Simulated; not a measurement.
Species: CH2N, SMILES `C=[N-]` (charge -1, multiplicity 1).

Problem. Give a relaxed geometry from the program with B3LYP-D3(BJ)/def2-TZVPD.

Solution. This is not unique; one that fits is the end point of this relaxation (other conformers can exist; outside a Z-matrix the atoms follow the SMILES, hydrogens last).
Z-matrix (Å, degrees):
```
C
N 1 1.2356
H 1 1.1513 2 126.14
H 1 1.1513 3 107.72 2 180.00
```
